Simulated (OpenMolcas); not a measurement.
**Rn V: terms and fine structure**

- Program: OpenMolcas
- Method: XMS-CASPT2, IPEA 0.25 Eh, imaginary shift 0.1 Eh (closed shells correlated: 5d 6s)
- Basis: ANO-RCC-VTZP [8s7p5d3f2g]
- Scalar Hamiltonian: DKH2, point nucleus
- Active space: 2 electrons in 3 orbitals (6p)
- State averaging: 2S+1 = 3 even, 3 roots; 2S+1 = 1 even, 6 roots
- Spin-orbit coupling: RASSI with atomic mean-field integrals over the reference wave functions, term energies averaged over their components

With spin-orbit coupling, above the lowest level:

```
Configuration  Term  J  E (cm⁻¹)  Term weight %  Second
      6s² 6p²    ³P  0       0.0             79   21 ¹S
      6s² 6p²    ³P  1     28970            100        
      6s² 6p²    ¹D  2     34370             54   46 ³P
      6s² 6p²    ³P  2     68000             54   46 ¹D
      6s² 6p²    ¹S  0     82670             79   21 ³P
```

Spin-orbit coupling puts the lowest level 40814 cm⁻¹ below the lowest spin-free term.

Term energies are means over components that CASPT2 splits; among the terms shown or strongly mixed into the levels shown the widest spread is 1100 cm-1 (6s² 6p² ¹D). Spin-orbit splittings of 6p shells tend to come out small when the coupling is added on scalar orbitals. With the s shell closed, the reference lacks s² → p² mixing. Only configurations of the active space appear.

The term weight is that of the spin-free term in the level, not the purity of its configuration.

Cost: the OpenMolcas run behind this took 1.3 s of wall time on one thread (processor not recorded).
